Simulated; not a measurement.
`CB(O)[SiH3]` + H–F → `CB(O)F` + SiH₄ at 400 K and 1 bar (cleavage of the B–Si bond).

Isolated molecules relaxed with PBE0-D4/def2-TZVP; ΔE leaves out vibrations. CCSD(T)/CBS is the MP2 limit (def2-TZVPP, def2-QZVPP) plus CCSD(T) − MP2 in def2-TZVPP, frozen cores. This one scheme is used for every species. One conformer a species, not always the lowest.

| species | CCSD(T)/CBS energy (Eh) | H − E (kJ/mol) | S (J/(mol·K)) |
| --- | --- | --- | --- |
| `CB(O)[SiH3]` | -431.35573 | 242.7 | 372.5 |
| H–F | -100.39570 | 36.5 | 182.2 |
| `CB(O)F` | -240.35473 | 177.7 | 318.9 |
| SiH₄ | -291.46306 | 96.9 | 218.6 |

H − E and S are ideal-gas, rigid-rotor, harmonic terms from PBE0-D4/def2-TZVP, for one conformer and one mirror image of each species. 1 Eh = 2625.50 kJ/mol, R = 8.31446 J/(mol·K).

By hand: ΔE, ΔH, ΔS and ΔG.

ΔE = (-240.35473) + (-291.46306) − (-431.35573) − (-100.39570) = -0.06636 Eh = -174.2 kJ/mol. Δ(H − E) = 177.7 + 96.9 − 242.7 − 36.5 = -4.6, so ΔH = -178.8 kJ/mol. ΔS = 318.9 + 218.6 − 372.5 − 182.2 = -17.2 J/(mol·K). ΔG = -178.8 − 400 × (-17.2)/1000 = -171.9 kJ/mol.

By hand: the equilibrium constant, and the temperature at which ΔG would vanish if ΔH and ΔS stayed fixed.

log₁₀ K = −ΔG/(RT ln 10) = 22.4. ΔG = 0 at ΔH/ΔS = 10395 K, far beyond where these terms or the molecules hold.

ΔH outweighs TΔS. A doubt of 5 kJ/mol in ΔE shifts log₁₀ K by 0.7 here. Other conformers and mirror images would add mixing entropy, several J/(mol·K) or more a flexible species. Modes under 60 cm⁻¹, often nearly free rotors, make the harmonic entropy too high. These are equilibria of isolated gas molecules and say nothing of rates. Largest T1 diagnostic: 0.013 (customary marks: 0.02 for closed shells, 0.045 for open ones).

Wall-clock times of runs on species here (2 to 11 atoms): PBE0-D4/def2-TZVPP single point (4 runs), 0.15 to 3.8 s each; CCSD(T)/def2-QZVPP single point (2 runs), 0.75 to 12 s each; PBE0-D4/def2-TZVP relaxation (4 runs), 0.76 to 63 s each; MP2/def2-QZVPP single point (2 runs), 23 to 36 s each; CCSD(T)/def2-TZVPP single point (4 runs), 0.25 s to 4.9 min each; PBE0-D4/def2-TZVP vibrational analysis (4 runs), 1.2 s to 3.1 min each. They ran on 2 threads of Intel Xeon Platinum 8259CL (where recorded). Some hosts were shared, so the times are rough. The program was a development build.
